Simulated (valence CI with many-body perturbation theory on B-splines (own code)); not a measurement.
# Cm14+: one-electron terms

Computed by relativistic CI+MBPT: four valence electrons over a frozen Dirac-Fock core [Xe] 4f14 5d10, radial functions for each j: 7 s, 7 p, 7 d, 7 f, 4 g, 2 h, with the one-electron correlation potential Σ1 (screened to all orders), the two-electron term Σ2, the three-electron term Σ3, Breit, model QED; selected single and double excitations, second order for the rest, scaled by the run's own slope (own B-spline code, finite nucleus).

No measured spectrum was set against this ion. As an estimate, terms of the open shell hold to a few per cent of their energy, and close levels can change places; configurations with another count of f electrons can be misplaced by thousands of cm⁻¹. Among the levels kept, up to 290 cm⁻¹ of a level comes from second order outside the variational space, and about a tenth of that is noise between levels of different J, which matters for small intervals.

These are the spectroscopic orbitals of the CI (the correlating ones are not listed), shaped by the core and the other valence electrons. h is the expectation value of the core's Dirac-Fock operator, without the valence repulsion; Σ1 is computed up to l = 3 at one energy for each symmetry, that of its lowest orbital but kept below the first core excitation, so for empty shells it is not the orbital's own correlation shift; Breit and QED include the response of the core.

```
Orbital  h (hartree)  Σ1 (cm⁻¹)  Breit (cm⁻¹)  QED (cm⁻¹)  ⟨r⟩ (bohr)
  6s1/2      -12.181     -22169          1927        1923       1.191
  7s1/2      -7.3325      -6608           862         828       1.992
  8s1/2      -4.9303      -2986           443         429       3.000
  6p1/2      -11.128     -21347          3042         201       1.253
  7p1/2      -6.8101      -6269          1285        82.2       2.114
  8p1/2      -4.6393      -2977           690        44.9       3.151
  6p3/2      -10.252     -18223          1262         266       1.369
  7p3/2      -6.3979      -5727           564         117       2.258
  8p3/2      -4.4079      -2792           372        65.6       3.322
  6d3/2      -8.6658     -12283           724       -89.9       1.549
  7d3/2      -5.5939      -4723           369       -44.1       2.501
  8d3/2      -3.9372      -2466           217       -25.5       3.645
  6d5/2      -8.5148     -11388           375       -33.3       1.581
  7d5/2      -5.5175      -4487           197       -16.1       2.539
  8d5/2      -3.8924      -2364           121        -9.2       3.689
  5f5/2      -11.196     -20353          -267        -276      0.9466
  6f5/2      -6.6596      -6639          -5.0       -85.5       1.899
  5f7/2      -11.118     -19383          -734        -212      0.9580
  6f7/2      -6.6231      -6531          -164       -63.3       1.912
  5g7/2       -6.977                     -284       -34.9       1.464
  5g9/2      -6.9803                     -331       -31.5       1.463
```

Among the shells of the start configuration 5f1 6s2 6p1, Σ1 is largest in size for 6s1/2, where it is 0.83 % of h.

Lowest root of each symmetry, sizes in configuration state functions:

| J | Parity | Roots | Reference | Variational | Second order | Change by selected CI (cm⁻¹) | Change by second order (cm⁻¹) |
| --- | --- | --- | --- | --- | --- | --- | --- |
| 0 | even | 5 | 58 | 11496 | 134513 | -6975 | -6 |
| 1 | even | 4 | 128 | 23422 | 336786 | -8158 | -19 |
| 2 | even | 9 | 200 | 31998 | 658906 | -7278 | -21 |
| 3 | even | 6 | 198 | 31992 | 631856 | -6823 | -21 |
| 4 | even | 7 | 193 | 31996 | 787386 | -7480 | -27 |
| 5 | even | 3 | 141 | 27443 | 545832 | -7761 | -24 |
| 6 | even | 3 | 100 | 24235 | 363409 | -7877 | -18 |
| 0 | odd | 8 | 15 | 17539 | 149790 | -7748 | -5 |
| 1 | odd | 22 | 45 | 31998 | 450316 | -7375 | -30 |
| 2 | odd | 34 | 63 | 31997 | 701137 | -7118 | -82 |
| 3 | odd | 36 | 64 | 31989 | 821155 | -7669 | -117 |
| 4 | odd | 34 | 56 | 32000 | 848383 | -7780 | -122 |
| 5 | odd | 27 | 42 | 31988 | 770662 | -6314 | -112 |
| 6 | odd | 17 | 25 | 32000 | 595560 | -6455 | -48 |
| 7 | odd | 10 | 13 | 31985 | 459505 | -8299 | -25 |
| 8 | odd | 6 | 6 | 23719 | 325184 | -5897 | -9 |
| 9 | odd | 1 | 1 | 8852 | 176208 | -8270 | -21 |

The calculation behind this took 4.7 min of wall time on one thread of Intel Xeon at 2.3 GHz. The host was shared with other jobs, which can slow a run.
